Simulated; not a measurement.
Input:

Input:
```yaml
crystal:
  periodic: [false, false, false]
  atoms:
    - {symbol: C, position_ang: [-1.57856871, 0.28212107, 0.32607735]}
    - {symbol: C, position_ang: [-0.67473686, -0.97801989, 0.23132737]}
    - {symbol: C, position_ang: [0.52271106, -0.02299691, 0.31765986]}
    - {symbol: C, position_ang: [-0.36757241, 1.14705315, -0.12026924]}
    - {symbol: N, position_ang: [1.72154696, -0.34219060, -0.56423180]}
    - {symbol: H, position_ang: [-1.87445202, 0.49447578, 1.35107140]}
    - {symbol: H, position_ang: [-2.45723394, 0.30370945, -0.31106716]}
    - {symbol: H, position_ang: [-0.75346054, -1.44477309, -0.75308983]}
    - {symbol: H, position_ang: [-0.75896077, -1.74448380, 0.99753948]}
    - {symbol: H, position_ang: [0.91894751, 0.08644215, 1.32527983]}
    - {symbol: H, position_ang: [-0.20210701, 2.10802881, 0.36013533]}
    - {symbol: H, position_ang: [-0.35935553, 1.28178573, -1.20420319]}
    - {symbol: H, position_ang: [2.18216141, -1.20769606, -0.27026599]}
    - {symbol: H, position_ang: [2.41589853, 0.40938059, -0.53781381]}
    - {symbol: H, position_ang: [1.42673521, -0.46047987, -1.53673557]}
basis:
  gaussian:
    orbitals: def2-TZVPD
hamiltonian:
  xc: {name: r2SCANh}
total_charge: 1
output: {forces: true}
```

Question: Which total energy does the run end on?

Answer: -212.86616 Eh (r2SCANh/def2-TZVPD). The basis has 275 functions.
